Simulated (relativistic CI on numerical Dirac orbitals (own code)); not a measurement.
# Forbidden transitions in Pa⁵⁵⁺

These numbers are calculated, not measured: Dirac-Coulomb-Breit CI, separate exchange-only KLI orbitals for each configuration, QED by a radiative potential, unscaled Slater integrals (own radial code, finite nucleus).

Configuration list (outside the closed core [Ar] 3d10): 4s2.4p6, 4s2.4p5.4d, 4s2.4p5.4f, 4s.4p6.4d, 4s.4p6.4f, 4p6.4d.4f, 4s2.4p5.5s, 4s2.4p5.5p, 4s2.4p5.5d, 4s.4p6.5s, 4s2.4p5.5f, 4s.4p6.5p, 4s2.4p5.5g, 4s.4p6.5d, 4p6.4f.5s, 4s2.4p5.6s, 4s.4p6.5f, 4s2.4p5.6p, 4s.4p6.5g, 4s2.4p5.6d, 4s2.4p5.6f, 4p6.4d2, 4p5.4d3, 4p5.4d2.4f, 4p5.4d2.5s, 4p5.4d2.5p, 4p6.4f2, 4p5.4d.4f2, 4p5.4f3, 4p5.4f2.5s, 4p5.4f2.5p, 4p6.4d.5s, 4p5.4d.4f.5s, 4p5.4d.5s2, 4p5.4d.5s.5p. Double excitations out of closed p, d and f shells are left out; levels of such configurations are missing from the list, as are those of other unlisted configurations, and high levels can miss mixing partners. These lack a partner that the ground configuration has and come out too high: 4s2.4p5.5d, 4s2.4p5.5f, 4s2.4p5.5g, 4s2.4p5.6s, 4s2.4p5.6p.

```tsv
λ vac (Å)	Lower	Upper	Type	A (s⁻¹)	gf	Branching (%)
12.537	4s2.4p5.4d 3P°_0 [2]	4s2.4p5.5s 3P°_2 [34]	E2	7.88e+08	9.28e-05	4.6
12.628	4s2.4p5.4d 3F°_2 [10]	4s2.4p5.5s 3P°_0 [51]	E2	7.01e+09	1.68e-04	3.3
12.635	4s2.4p5.4d 3P°_1 [3]	4s2.4p5.5s 3P°_2 [34]	E2	2.22e+09	2.66e-04	12.9
12.668	4s2.4p5.4d 3F°_3 [4]	4s2.4p5.5s 3P°_2 [34]	E2	2.17e+09	2.61e-04	12.6
12.695	4s2.4p5.4d 3D°_2 [5]	4s2.4p5.5s 3P°_2 [34]	E2	2.66e+09	3.21e-04	15.4
13.393	4s2.4p5.4d 3F°_4 [6]	4s2.4p5.5s 3P°_2 [34]	E2	5.95e+09	7.99e-04	34.4
13.436	4s2.4p5.4d 3P°_2 [18]	4s2.4p5.5s 3P°_0 [51]	E2	8.88e+09	2.40e-04	4.2
13.444	4s2.4p5.4d 1D°_2 [7]	4s2.4p5.5s 3P°_2 [34]	E2	8.69e+08	1.18e-04	5.0
13.551	4s2.4p5.4d 3D°_3 [8]	4s2.4p5.5s 3P°_2 [34]	E2	2.48e+09	3.41e-04	14.3
16.696	4s.4p6.4d 1D_2 [25]	4p6.4d2 1S_0 [50]	E2	3.54e+09	1.48e-04	n/a
16.739	4s.4p6.4d 3D_3 [24]	4p6.4d2 1D_2 [49]	E2	7.18e+08	1.51e-04	n/a
16.805	4s.4p6.4d 3D_1 [22]	4p6.4d2 3P_1 [46]	E2	1.51e+09	1.92e-04	n/a
16.848	4s.4p6.4d 3D_3 [24]	4p6.4d2 3F_4 [48]	E2	2.03e+09	7.78e-04	n/a
16.853	4s.4p6.4d 3D_1 [22]	4p6.4d2 3P_2 [44]	E2	1.05e+09	2.24e-04	n/a
16.892	4s.4p6.4d 3D_2 [23]	4p6.4d2 1G_4 [45]	E2	1.33e+09	5.11e-04	n/a
16.985	4s.4p6.4d 3D_1 [22]	4p6.4d2 3F_3 [42]	E2	6.37e+08	1.93e-04	n/a
17.001	4s.4p6.4d 1D_2 [25]	4p6.4d2 1D_2 [49]	E2	2.59e+09	5.62e-04	n/a
17.070	4s.4p6.4d 3D_2 [23]	4p6.4d2 3F_3 [42]	E2	1.10e+09	3.35e-04	n/a
17.072	4s.4p6.4f 3F°_4 [32]	4p6.4d.4f 3H°_6 [151]	E2	1.25e+09	7.10e-04	n/a
17.113	4s.4p6.4d 1D_2 [25]	4p6.4d2 3F_4 [48]	E2	1.16e+09	4.60e-04	n/a
17.223	4s.4p6.4f 3F°_4 [32]	4p6.4d.4f 3F°_4 [145]	E2	5.75e+08	2.30e-04	n/a
17.238	4s.4p6.4f 3F°_4 [32]	4p5.4d3 3H°_6 [143]	E2	3.13e+08	1.81e-04	n/a
17.354	4s.4p6.4f 1F°_3 [33]	4p6.4d.4f 3F°_4 [145]	E2	6.53e+08	2.65e-04	n/a
18.154	4s.4p6.4d 3D_3 [24]	4p6.4d2 1G_4 [45]	E2	4.87e+08	2.17e-04	n/a
18.206	4s.4p6.4d 3D_3 [24]	4p6.4d2 3P_2 [44]	E2	8.44e+08	2.10e-04	n/a
18.360	4s.4p6.4d 3D_3 [24]	4p6.4d2 3F_3 [42]	E2	6.24e+08	2.21e-04	n/a
18.398	4s.4p6.4d 3D_1 [22]	4p6.4d2 3F_2 [38]	E2	6.87e+08	1.74e-04	n/a
18.463	4s.4p6.4d 1D_2 [25]	4p6.4d2 1G_4 [45]	E2	7.24e+08	3.33e-04	n/a
18.497	4s.4p6.4d 3D_2 [23]	4p6.4d2 3F_2 [38]	E2	1.36e+09	3.49e-04	n/a
18.659	4s.4p6.4f 3F°_2 [30]	4p6.4d.4f 3H°_4 [94]	E2	6.01e+08	2.83e-04	n/a
```

Terms are leading LS components. Brackets give the number of a level in order of energy, since labels repeat. The list gives strong lines, with weight on those to low levels, among the lowest 400 of 2891 levels, so that lines to higher ones, which can be the strongest, are missing. Levels whose partners in the same complex of configurations lie outside the list can be far off, and so can their lines. Rates are taken at the computed energies, electric ones in the length gauge.

At this charge energies of transitions that change n are usually good to better than 1 %, and those within a shell (Δn = 0) to a few per cent.

(1) From the table, what is the radiative lifetime of 4s2.4p5.5s 3P°_2?

Answers

(1) The listed rates from this level add up to about 1.71e+10 s⁻¹, 99 % of its decay; with all channels τ = 5.79e-11 s.

LS names give the leading component of a level, which can be under half, so a name can repeat, a term be missing and a line seem to break the LS rules.

The calculation behind this took 4.8 s (wall time) on one thread of Intel Xeon 6975P-C (Granite Rapids). The host was shared, so the time is rough.
